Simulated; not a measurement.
Values are calculated unless marked as measured or tabulated.
Species: Cs. Configuration: [Xe] 6s1 (the NIST ground configuration). Level of theory: non-relativistic Kohn-Sham, exchange-only PBE, spin-polarised, spherical densities, point nucleus; open shells are filled with parallel spins first (spin-orbit coupling, left out, can overturn this in heavy ions); relativity is left out, which matters for an element this heavy (a radial shooting solver on a logarithmic mesh with Libxc functionals).

X-ray form factor f0, the Fourier transform of the density (f0(0) = 55):

| sin(theta)/lambda (1/angstrom) | f0 (electrons) |
|---|---|
| 0.05 | 53.507 |
| 0.1 | 50.523 |
| 0.15 | 47.155 |
| 0.2 | 43.734 |
| 0.25 | 40.559 |
| 0.3 | 37.755 |
| 0.4 | 33.088 |
| 0.5 | 29.201 |
| 0.6 | 25.854 |
| 0.8 | 20.814 |
| 1 | 17.647 |
| 1.25 | 14.926 |
| 1.5 | 12.564 |
| 2 | 8.591 |

Timing: the run behind this took 0.34 s (wall time) on one thread (processor not recorded).
